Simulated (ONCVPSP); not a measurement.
# Pseudopotential generation for neptunium (Np): ONCV, PBE, fully relativistic.

ONCVPSP 4.0.1 input, shortened (lines: element, Z, core and valence counts, functional; n l f; lmax; l rc ep ncon nbas qcut; lloc lpopt rc5 dvloc0; l nproj debl; icmod fcfact rcfact), PBE, fully relativistic:

```
  Np 93.00   13    5        4      upf
    1    0    2.00
    2    0    2.00
    2    1    6.00
    3    0    2.00
    3    1    6.00
    3    2   10.00
    4    0    2.00
    4    1    6.00
    4    2   10.00
    4    3   14.00
    5    0    2.00
    5    1    6.00
    5    2   10.00
    5    3    4.00
    6    0    2.00
    6    1    6.00
    6    2    1.00
    7    0    2.00
    3
    0    2.65    0.00    4    8    4.00
    1    2.45    0.00    4    8    4.40
    2    2.75    0.00    4    7    3.60
    3    1.90    0.00    3    8   10.20
    4    5    1.65    0.00
    0    2    3.40
    1    1    0.70
    2    2    2.90
    3    2    2.50
    2    0.15    1.20
```

Open shells are filled in proportion to 2j + 1.

Question: Estimate the cutoffs (Ha) at which the residual kinetic energy of the hardest occupied pseudo-wave falls to 1 and 0.1 mHa per electron.

Answer: 36 Ha and 41 Ha.

Question: Does the potential have ghost states?

Answer: No bound ghost flagged; GHOST(+) flagged for s at 17.5 eV.

Question: Which valence shell sets the plane-wave cutoff?

Answer: 5f: 36 Ha for 1 mHa per electron, against 7 Ha for 6p.

Its largest configuration-test error is -193 meV (5f4 6s1 6p6 6d1 7s2). 1 of 4 tests not solved or not reliable.

Time and hardware: the ONCVPSP run behind this took 9.4 s of wall time on one thread (processor not recorded).
